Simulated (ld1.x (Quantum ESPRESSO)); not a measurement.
## Pseudopotential generation for Ru: PAW, PBE, scalar-relativistic.

The input file (ld1.x (Quantum ESPRESSO) 7.5):

```
&input
   title='Ru', zed=44., rel=1, dft='PBE', iswitch=3,
   config='[Kr] 4d7 5s1 5p0',
   nld=3, rlderiv=2.60, eminld=-8.0, emaxld=5.0, deld=0.04
 /
 &inputp
   pseudotype=3, lpaw=.true., tm=.true., lloc=-1, rcloc=2.05,
   nlcc=.true., new_core_ps=.true., rcore=1.30,
   which_augfun='BESSEL', rmatch_augfun=0.95,
   file_pseudopw='Ru.UPF', file_wfcaegen='ae.wfc', file_wfcncgen='nc.wfc', file_beta='beta', file_chi='chi', file_wfcusgen='us.wfc'
 /
6
4S  1  0   2.00   0.00  1.30  1.60  0.0
5S  2  0   1.00   0.00  1.30  1.60  0.0
4P  2  1   6.00   0.00  1.85  2.40  0.0
5P  3  1   0.00   0.00  1.85  2.40  0.0
4D  3  2   7.00   0.00  1.95  2.10  0.0
4D  3  2   0.00   2.50  1.95  2.10  0.0
 &test
   configts(1)='4s2 4p6 4d7 5s1 5p0'
 /
```

Command:

```bash
ld1.x < Ru.in > Ru.out
```

The program printed (shortened: banner, matrices, multipoles, cross overlaps and the repeated all-electron block are left out):

```
Program LD1 v.7.5
     --------------------------- All-electron run ----------------------------

     Ru
     scalar relativistic calculation

     atomic number is 44.00
     dft =PBE   lsd =0 sic =0 latt =0  beta=0.20 tr2=1.0E-14
     Exchange-correlation= PBE
                           (   1   4   3   4   0   0   0)
     mesh =1233 r(mesh) = 101.06970 a.u. xmin = -7.00 dx = 0.01250
     1 Ry =  13.60569312 eV, c = 137.03599908

     n l     nl                  e(Ry)          e(Ha)          e(eV)
     1 0     1S 1( 2.00)     -1612.3846      -806.1923    -21937.6096
     2 0     2S 1( 2.00)      -231.8268      -115.9134     -3154.1644
     2 1     2P 1( 6.00)      -207.6229      -103.8115     -2824.8535
     3 0     3S 1( 2.00)       -40.8245       -20.4122      -555.4456
     3 1     3P 1( 6.00)       -32.8704       -16.4352      -447.2241
     4 0     4S 1( 2.00)        -5.6131        -2.8066       -76.3706
     4 1     4P 1( 6.00)        -3.4115        -1.7057       -46.4157
     3 2     3D 1(10.00)       -20.0737       -10.0369      -273.1169
     4 2     4D 1( 7.00)        -0.3823        -0.1912        -5.2021
     5 0     5S 1( 1.00)        -0.3116        -0.1558        -4.2393
     5 1     5P 1( 0.00)        -0.0671        -0.0335        -0.9124

     final scf error:  6.1E-15 reached in  31 iterations

     Etot =   -9061.510603 Ry,   -4530.755302 Ha, -123288.132501 eV

     Ekin =    9370.519994 Ry,    4685.259997 Ha,  127492.419439 eV
     Encl =  -21859.366718 Ry,  -10929.683359 Ha, -297411.835423 eV
     Eh   =    3694.086781 Ry,    1847.043390 Ha,   50260.611109 eV
     Exc  =    -266.750660 Ry,    -133.375330 Ha,   -3629.327625 eV

     normalization and overlap integrals

     s(1S/1S) =  1.000000  <r> =   0.0334  <r2> =    0.0015  r(max) =   0.0216
     s(2S/2S) =  1.000000  <r> =   0.1457  <r2> =    0.0250  r(max) =   0.1229
     s(2P/2P) =  1.000000  <r> =   0.1270  <r2> =    0.0197  r(max) =   0.0981
     s(3S/3S) =  1.000000  <r> =   0.4027  <r2> =    0.1856  r(max) =   0.3600
     s(3P/3P) =  1.000000  <r> =   0.4030  <r2> =    0.1888  r(max) =   0.3555
     s(4S/4S) =  1.000000  <r> =   1.0189  <r2> =    1.1771  r(max) =   0.9193
     s(4P/4P) =  1.000000  <r> =   1.1285  <r2> =    1.4617  r(max) =   0.9785
     s(3D/3D) =  1.000000  <r> =   0.3841  <r2> =    0.1767  r(max) =   0.3022
     s(4D/4D) =  1.000000  <r> =   1.7020  <r2> =    3.6414  r(max) =   1.2102
     s(5S/5S) =  1.000000  <r> =   3.3894  <r2> =   13.3290  r(max) =   2.7273
     s(5P/5P) =  1.000000  <r> =   5.3169  <r2> =   33.9885  r(max) =   3.9682

     ------------------------ End of All-electron run ------------------------

     --------------------- Generating PAW atomic setup --------------------

      Generating local potential from pseudized AE potential:
      Matching radius rcloc =   2.0500

      Local pseudo, rcloc= 2.046 Estimated cut-off energy=     6.02 Ry

      Computing core charge for nlcc:

       r > 1.30 : true rho core
      Core charge pseudized with two Bessel functions
      Integrated core pseudo-charge :   0.53
      Wfc-us  4S rcutus= 1.593  Estimated cut-off energy=    21.47 Ry
      Wfc-us  5S rcutus= 1.593  Estimated cut-off energy=    42.90 Ry
      Wfc-us  4P rcutus= 2.377  Estimated cut-off energy=    15.80 Ry
      Wfc-us  5P rcutus= 2.377  Estimated cut-off energy=    12.05 Ry
      Wfc-us  4D rcutus= 2.098  Estimated cut-off energy=    26.43 Ry
      Wfc-us  4D rcutus= 2.098  Estimated cut-off energy=    48.92 Ry

     Required augmentation: BESSEL   radius:    0.950000
     Suggested rho cutoff for augmentation: 109.00 Ry

     Estimated PAW energy = -430.996978 Ryd

     ------------------- End of pseudopotential generation -------------------

     Computing logarithmic derivative in   2.61060
     Computing logarithmic derivative in   2.61060
     Computing the partial wave expansion
     R is outside the sphere for l=    0 j= 0.00
     R is outside the sphere for l=    0 j= 0.00
     R is outside the sphere for l=    1 j= 0.00
     R is outside the sphere for l=    1 j= 0.00
     R is outside the sphere for l=    2 j= 0.00
     R is outside the sphere for l=    2 j= 0.00

     ---------------------- Testing the pseudopotential ----------------------

     Ru
     scalar relativistic calculation

     atomic number is 44.00   valence charge is 16.00
     dft = SLA  PW   PBX  PBC   lsd =0 sic =0 latt =0  beta=0.20 tr2=1.0E-14
     mesh =1233 r(mesh) = 101.06970 xmin = -7.00 dx = 0.01250

     n l     nl             e AE (Ry)        e PS (Ry)    De AE-PS (Ry)
     1 0     4S   1( 2.00)       -5.61314       -5.61312       -0.00002
     2 1     4P   1( 6.00)       -3.41149       -3.41147       -0.00002
     3 2     4D   1( 7.00)       -0.38235       -0.38234       -0.00001
     2 0     5S   1( 1.00)       -0.31159       -0.31158       -0.00000
     3 1     5P   1( 0.00)       -0.06706       -0.06706       -0.00000

     eps = 8.9E-15  iter =  9

     Etot =   -9061.510603 Ry,   -4530.755302 Ha, -123288.132501 eV
     Etotps =  -430.996978 Ry,    -215.498489 Ha,   -5864.012616 eV

     Ekin =     260.752953 Ry,     130.376476 Ha,    3547.724655 eV
     Encl =    -586.310171 Ry,    -293.155085 Ha,   -7977.156258 eV
     Ehrt =     161.310950 Ry,      80.655475 Ha,    2194.747278 eV
     Ecxc =    -266.750709 Ry,    -133.375355 Ha,   -3629.328290 eV
     (Ecc =      -0.503950 Ry,      -0.251975 Ha,      -6.856583 eV)

     ---------------------- End of pseudopotential test ----------------------
```

The ghost test of this file was not conclusive. Its overlap operator is not positive definite in a basis up to 400 Ry (lowest eigenvalue s -0.14), so the file is unfit for use: the generalised eigenproblem breaks down once the basis is large enough, and its test numbers describe a broken file.

Generation and configuration tests took about 3.5 s on one core of a shared server CPU.
